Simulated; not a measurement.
V III, 21 electrons, occupied as [Ne] 3s2 3p5 3d3 4p1 (not the ground configuration).

Method: Dirac Kohn-Sham, BLYP, spin-unpolarised, spherical densities, point nucleus; open shells fill j = l - 1/2 first; computed with a radial shooting solver on a logarithmic mesh with Libxc functionals.

Energy parts (eV):
part                      energy
total                 -25759.854
kinetic                26040.039
electron-nucleus      -60828.377
Hartree                10241.888
exchange-correlation   -1213.404

Orbitals (lengths in bohr, moments of r in powers of bohr; r(max) is where P^2 peaks):
orbital  occ.  eigenvalue (eV)   r(max)
1s1/2       2        -5395.190  0.04349
2s1/2       2        -629.9186   0.2555
2p1/2       2        -535.6316   0.2063
2p3/2       4        -528.5070   0.2085
3s1/2       2         -95.1979   0.8145
3p1/2       2         -69.3643   0.8319
3p3/2       3         -68.4886   0.8383
3d3/2       3         -28.6089   0.8474
3d5/2       0         -28.5245   0.8493
4s1/2       0         -20.8130    2.345
4p1/2       1         -15.5079    2.700
4p3/2       0         -15.4099    2.717
4d3/2       0          -8.5643    3.893
4d5/2       0          -8.5556    3.898

The highest occupied level is 4p1/2 at -15.508 eV. The configuration is held as typed, so some empty levels lie below it. Summed over all electrons, <r^2> = 24.58 bohr^2, which gives a Langevin (diamagnetic) susceptibility term of -19.5 x 10^-6 cm^3/mol. The density falls to 0.001 e/bohr^3 at r = 4.05 bohr.

Timing: the run behind this needed 0.11 s of wall time on one thread (processor not recorded).
